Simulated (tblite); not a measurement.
C₄H₉FO₂Si.
Z-matrix (Å and degrees, GFN2-xTB geometry), rows numbered from 1:
```
F 
C   1  1.3827
C   2  1.5377  1  109.26
C   3  1.5309  2  103.46  1  -119.13
C   4  1.5348  3  102.54  2    18.75
O   5  1.3729  4  110.22  3    89.21
Si  6  1.6352  5  127.44  4  -159.42
O   2  1.3797  1  110.23  3  -118.85
H   2  1.0970  1  105.04  3   124.26
H   3  1.0893  2  108.41  1    -0.73
H   3  1.0872  2  111.52  1   119.57
H   4  1.0864  3  113.00  2   137.51
H   4  1.0893  3  111.31  2   -98.57
H   5  1.0993  4  113.48  3  -147.37
H   7  1.4667  6  109.64  5   -58.68
H   7  1.4555  6   96.88  5  -176.80
H   7  1.4577  6  112.87  5    63.44
```

Computed with GFN2-xTB (tblite): harmonic, unscaled wavenumbers at the GFN2-xTB geometry, gas phase. Errors from tens to a few hundred cm⁻¹ against measured bands are possible. Modes of hydrogen on silicon can be 10 to 20 % off. One conformer, not necessarily the lowest.

Harmonic wavenumbers (cm⁻¹): 51.4, 75.5, 91.8, 139.0, 158.0, 336.5, 401.9, 456.7, 524.9, 611.8, 647.2, 674.9, 741.0, 756.6, 796.5, 804.7, 826.8, 852.5, 894.8, 952.2, 978.5, 983.1, 1046.8, 1074.3, 1095.1, 1123.5, 1175.0, 1193.0, 1225.1, 1260.1, 1282.8, 1291.1, 1311.2, 1332.1, 1447.7, 1467.1, 2220.9, 2307.5, 2328.4, 2885.3, 2924.1, 3003.0, 3019.1, 3029.0, 3043.8.

A = 2744, B = 1400, C = 1119 MHz; mass 136.036 u (most abundant isotopes); point group C1, symmetry number 1.

Task: Zero-point energy?

Result: ½Σν̃ = 27421 cm⁻¹ = 328.03 kJ/mol.

Task: Give the ideal-gas entropy at 500 K and 1 bar in the rigid-rotor, harmonic-oscillator model (classical rotation).

Result: Translation 180.87, rotation 126.55, vibration 180.36: S = 487.8 J/(mol K).

Task: And Cp and H(500 K) − H(0)?

Result: Cp = 220.87 J/(mol K), of which vibrations give 187.61 (their classical limit is 45 R = 374.2); H(500 K) − H(0) = 63.27 kJ/mol without the zero-point energy, 46.64 from vibrations.

Task: How do the functions run with temperature in this model?

Result: 
```json
{"T (K)": "50", "S (J/(mol K))": "243.5", "Cp (J/(mol K))": "55.1", "H − H(0) (kJ/mol)": "2.10", "G − H(0) (kJ/mol)": "-10.08", "ln q(vib)": "0.48"}
{"T (K)": "100", "S (J/(mol K))": "287.1", "Cp (J/(mol K))": "70.9", "H − H(0) (kJ/mol)": "5.29", "G − H(0) (kJ/mol)": "-23.43", "ln q(vib)": "1.64"}
{"T (K)": "298.15", "S (J/(mol K))": "393.9", "Cp (J/(mol K))": "144.4", "H − H(0) (kJ/mol)": "25.94", "G − H(0) (kJ/mol)": "-91.49", "ln q(vib)": "6.00"}
{"T (K)": "373.15", "S (J/(mol K))": "429.8", "Cp (J/(mol K))": "176.0", "H − H(0) (kJ/mol)": "37.98", "G − H(0) (kJ/mol)": "-122.39", "ln q(vib)": "7.64"}
{"T (K)": "750", "S (J/(mol K))": "589.7", "Cp (J/(mol K))": "280.4", "H − H(0) (kJ/mol)": "126.58", "G − H(0) (kJ/mol)": "-315.66", "ln q(vib)": "16.02"}
{"T (K)": "1000", "S (J/(mol K))": "675.7", "Cp (J/(mol K))": "317.1", "H − H(0) (kJ/mol)": "201.61", "G − H(0) (kJ/mol)": "-474.13", "ln q(vib)": "21.28"}
```

q(vib) and H(0) count from the zero-point level.

Task: Blend soft modes into free rotors: weight 1/[1 + (100 cm⁻¹/ν̃)⁴] for the oscillator and the rest for a rotor with moment μB/(μ + B), μ = h/(8π²ν), B = 10⁻⁴⁴ kg m². What vibrational entropy results?

Result: 165.19 J/(mol K) in place of 180.36, which changes −T·S at 500 K by +7.59 kJ/mol.

Hindered rotation and anharmonicity are outside this model. Other conformers, if any are populated, would add a mixing term that is left out. The structure is chiral; the term R ln 2 for an equal mix with its mirror image is left out.

The GFN2-xTB harmonic vibrations run behind this (17 atoms in its input) needed 0.59 s (wall time) on one thread of Arm Neoverse V1, with a peak memory of 0.18 GiB. The host was shared, so the time is rough.
